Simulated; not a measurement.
A set of 12 reactions (group exchange), with CCSD(T)/CBS values in kJ/mol:

| reaction | ΔE |
| --- | --- |
| `C[CH2][GeH2][CH3]` + SiH₄ → `C[CH2][GeH2][SiH3]` + CH₄ | -34.2 |
| `C[SiH2]C[SiH2]O` + CH₃OH → `OCC[SiH2]O` + `C[SiH3]` | 30.7 |
| `FCBCF` + `CCCl` → `FCBCl` + `CCCF` | -123.3 |
| `S[SiH2]Cl` + `CCCCCO` → `OC[SiH](S)Cl` + `CCCC` | -24.2 |
| `C[SiH](N)[SeH]` + `COCN` → `CO[SiH](C)N` + `NC[SeH]` | -36.1 |
| `CB(N)CCl` + BH₃ → `BB(C)CCl` + NH₃ | 136.4 |
| `C/C(F)=[CH]/[GeH3]` + `BN(C)CF` → `B[N]([GeH3])CF` + `C/C=C(/C)F` | -36.5 |
| `N=CS[CH2][AlH2]` + BH₃ → `B[CH2][AlH2]` + `N=CS` | -77.0 |
| `N[Si](N)(O)[SiH3]` + CH₄ → `C[Si](N)(N)[SiH3]` + H₂O | 116.6 |
| `BBC` + `OC(F)CF` → `B[C@@H](F)[C@H](O)F` + `BC` | 0.3 |
| `OCB1[SiH2][SiH2]1` + CH₄ → `CB1[SiH2][SiH2]1` + CH₃OH | 5.7 |
| `[GeH3][SnH3]` + CH₃OH → `O[CH2][GeH3]` + `[SnH4]` | 77.6 |

Calculated with an electronic-structure code (gas phase, PBE0-D4/def2-TZVP geometries, no zero-point term in ΔE). CCSD(T)/CBS is the MP2 limit (def2-TZVPP, def2-QZVPP) plus CCSD(T) − MP2 in def2-TZVPP, frozen cores. This one scheme is used for every species. Double bonds are as drawn, so ΔE can hold a change between cis and trans. DFT in def2-TZVPP. def2 core potentials past Kr. For Ge, Se, Sn outer-core shells are correlated without core-valence functions, which leaves a few kJ/mol of doubt a bond. Scalar relativity is left out up to krypton. Each species was taken in one conformer, which may not be the lowest. Close contacts that the SMILES don't draw, and that count in the energies: Al···S 2.51 Å in `N=CS[CH2][AlH2]`.

**Question.** Give the mean, mean absolute and largest difference (level minus CCSD(T)/CBS, kJ/mol) for: PBE-D4, PBE0-D4, ωB97X-V, ωB97M-V, B2PLYP, PBE, PBE0, HF/def2-TZVPP, MP2/def2-TZVPP, SCS-MP2/def2-TZVPP, CCSD(T)/def2-TZVPP, HF/def2-QZVPP, MP2/def2-QZVPP, SCS-MP2/def2-QZVPP. (Estimate.)

**Answer.** The calculation gave: 
```
             level  mean  mean absolute  largest
            PBE-D4   0.0            6.4    -13.5
           PBE0-D4   0.0            4.4     11.0
           ωB97X-V   0.1            2.8     -7.5
           ωB97M-V  -0.3            2.6     -6.1
            B2PLYP   0.2            2.7      9.4
               PBE   0.0            6.6    -13.7
              PBE0   0.0            4.5     11.1
     HF/def2-TZVPP   1.4            6.9     19.9
    MP2/def2-TZVPP  -0.3            3.5      8.9
SCS-MP2/def2-TZVPP   0.1            4.7     10.2
CCSD(T)/def2-TZVPP  -0.5            2.5     -8.2
     HF/def2-QZVPP   1.3            7.0     19.9
    MP2/def2-QZVPP  -0.1            2.8      6.6
SCS-MP2/def2-QZVPP   0.3            3.5      7.9
```

The largest T1 diagnostic in the set is 0.015, for `OCB1[SiH2][SiH2]1` (customary mark 0.02).

CCSD(T)/CBS is a level of theory with its own doubt, and the functionals carry their triple-zeta basis error, so these figures describe this set and don't rank the functionals.

Wall-clock times of runs on species here (3 to 18 atoms): PBE-D4/def2-TZVPP single point (43 runs), 0.25 to 4.2 s each on 2 to 4 threads, plus one NVIDIA H100 GPU for 6 of the runs; B97M-V/def2-TZVPP single point (27 runs), 0.55 to 14 s each on 2 to 4 threads, plus one NVIDIA H100 GPU for one of the runs; wB97M-V/def2-TZVPP single point (43 runs), 0.55 to 19 s each on 2 to 4 threads, plus one NVIDIA H100 GPU for 6 of the runs; CCSD(T)/def2-QZVPP single point (10 runs), 1.4 to 87 s each on 2 threads, plus one NVIDIA H100 GPU for 4 of the runs; PBE0-D4/def2-TZVP relaxation (43 runs), 0.8 s to 2.2 min each on 2 to 4 threads, plus one NVIDIA H100 GPU for 6 of the runs; PBE0-D4/def2-TZVP vibrational analysis (26 runs), 0.8 s to 3.8 min each on 2 to 4 threads. They ran on various AMD EPYC, Arm Neoverse and Intel Xeon processors (where recorded). Some hosts and some GPUs were shared with other jobs. The program was a development build.
